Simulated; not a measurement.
A set of 12 reactions (ligand exchange), with CCSD(T)/CBS values in kJ/mol:

```csv
reaction,ΔE
`FBBCl` + `O[SiH2][SiH3]` → `FBO[SiH2][SiH3]` + `BCl`,-181.9
`C=C=N[SiH2]Cl` + `O[SiH](Cl)Cl` → `Cl[SiH2]O[SiH](Cl)Cl` + `C=C=N`,-46.0
`C[CH]([SiH3])[AlH][AlH2]` + `CO[AsH2]` → `CO[AsH][SiH3]` + `C[CH2][AlH][AlH2]`,-7.9
`[SiH3][SiH]1BN1` + `O[SiH](O)S` → `O[SiH](O)S[SiH3]` + `B1N[SiH2]1`,-60.3
`[BH2][AlH][OH]` + `BC(O)O` → `BOC(B)O` + `[OH][AlH2]`,-152.2
`CC(C)BCl` + `C[SeH]` → `C[Se]BCl` + `CCC`,-81.6
`N[CH2][SnH3]` + `N[SiH3]` → `[SiH3][NH][SnH3]` + CH₃NH₂,-35.0
`C[CH2][SbH2]` + CH₃SH → `C[S][SbH2]` + `CC`,-68.7
`[OH][Ge][O][SiH3]` + `NC(=O)S` → `O=C(S)N[SiH3]` + `[OH][Ge][OH]`,52.2
`O[SiH2]C#C[SiH3]` + `[SiH3]CS` → `O[SiH2]SC[SiH3]` + `C#C[SiH3]`,-21.6
`BC(Cl)CC` + `F[SiH2]N[SiH3]` → `BN([SiH3])[SiH2]F` + `CCCCl`,-106.2
`OB(F)[NH][AlH2]` + CH₃OH → `C[O][AlH2]` + `NB(O)F`,-33.8
```

Isolated molecules relaxed with PBE0-D4/def2-TZVP; ΔE leaves out vibrations. CCSD(T)/CBS is the MP2 limit (def2-TZVPP, def2-QZVPP) plus CCSD(T) − MP2 in def2-TZVPP, frozen cores. This one scheme is used for every species. DFT in def2-TZVPP. B3LYP here is the variant with VWN-RPA as its local correlation; programs differ in this. Elements past krypton have def2 core potentials. For As, Ge, Sb, Se, Sn outer-core shells are correlated without core-valence functions, which leaves a few kJ/mol of doubt a bond. Scalar relativity is left out up to krypton. One conformer a species, not always the lowest. Close contacts that the SMILES don't draw, and that count in the energies: O···B 1.66 Å in `BC(O)O`; B···O 1.72 Å in `BOC(B)O`; Cl···B 2.13 Å in `BC(Cl)CC`.

(1) Give the mean, mean absolute and largest difference (level minus CCSD(T)/CBS, kJ/mol) for: PBE-D4, r2SCAN-D4, PBE0-D4, ωB97X-V, B2PLYP, PBE, r2SCAN, PBE0, B3LYP, MP2/def2-TZVPP, SCS-MP2/def2-TZVPP, HF/def2-QZVPP, MP2/CBS(def2), CCSD/CBS(def2). (Best estimate.)

The largest T1 diagnostic in the set is 0.015, for `NC(=O)S` (customary mark 0.02).

CCSD(T)/CBS is a level of theory with its own doubt, and the functionals carry their triple-zeta basis error, so these figures describe this set and don't rank the functionals.

## Answers

(1) The program gave:
```tsv
level	mean	mean absolute	largest
PBE-D4	3.2	7.1	12.5
r2SCAN-D4	0.4	3.3	7.8
PBE0-D4	2.2	4.3	7.5
ωB97X-V	0.9	1.4	6.1
B2PLYP	-0.5	3.6	7.2
PBE	4.2	8.7	14.8
r2SCAN	0.7	3.7	8.0
PBE0	3.1	5.9	9.4
B3LYP	0.5	5.3	10.4
MP2/def2-TZVPP	-0.5	3.7	-7.6
SCS-MP2/def2-TZVPP	-0.6	3.6	-6.5
HF/def2-QZVPP	-3.8	10.4	-18.6
MP2/CBS(def2)	-1.9	3.5	-9.5
CCSD/CBS(def2)	-0.2	1.3	-3.4
```

Wall times of runs on species here (4 to 15 atoms): PBE-D4/def2-TZVPP single point (48 runs), 0.4 to 5.5 s each on 2 to 4 threads, plus one NVIDIA H100 GPU for one of the runs; wB97X-V/def2-TZVPP single point (48 runs), 0.9 to 22 s each on 2 to 4 threads, plus one NVIDIA H100 GPU for one of the runs; PBE0-D4/def2-TZVP relaxation (48 runs), 2.7 s to 2.6 min each on 2 to 4 threads, plus one NVIDIA H100 GPU for 2 of the runs; PBE0-D4/def2-TZVP vibrational analysis (39 runs), 3.1 s to 13 min each on 2 to 4 threads, plus one NVIDIA H100 GPU for one of the runs. They ran on various AMD EPYC, Arm Neoverse and Intel Xeon processors (where recorded). Some hosts and some GPUs were shared with other jobs. The program was a development build.
